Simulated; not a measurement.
Values are calculated unless marked as measured or tabulated.
Ac III, configuration [Rn] 7s1. Code: a radial shooting solver on a logarithmic mesh with Libxc functionals. Model: non-relativistic Kohn-Sham, exchange-only LDA, spin-polarised, spherical densities, point nucleus; open shells are filled with parallel spins first (spin-orbit coupling, left out, can overturn this in heavy ions); relativity is left out, which matters for an element this heavy.

Unscreened Slater integrals over Kohn-Sham orbitals (eV). They are taken over the spin-up orbitals.

| integral | value |
|---|---|
| F0(7s,7s) | 5.9935 |
| F0(7s,6p) | 7.2612 |
| G1(7s,6p) | 0.61508 |
| F0(7s,6s) | 7.3734 |
| G0(7s,6s) | 0.36613 |
| F0(7s,5d) | 7.7908 |
| G2(7s,5d) | 0.26324 |
| F0(6p,6p) | 12.194 |
| F2(6p,6p) | 6.6840 |
| F0(6p,6s) | 12.861 |
| G1(6p,6s) | 8.8018 |
| F0(6p,5d) | 14.942 |
| F2(6p,5d) | 4.7982 |
| G1(6p,5d) | 1.3186 |
| G3(6p,5d) | 1.2969 |
| F0(6s,6s) | 13.689 |
| F0(6s,5d) | 16.453 |
| G2(6s,5d) | 1.9491 |
| F0(5d,5d) | 25.691 |
| F2(5d,5d) | 13.646 |
| F4(5d,5d) | 9.2823 |

Time and hardware: the run behind this took 0.28 s (wall time) on one thread (processor not recorded).
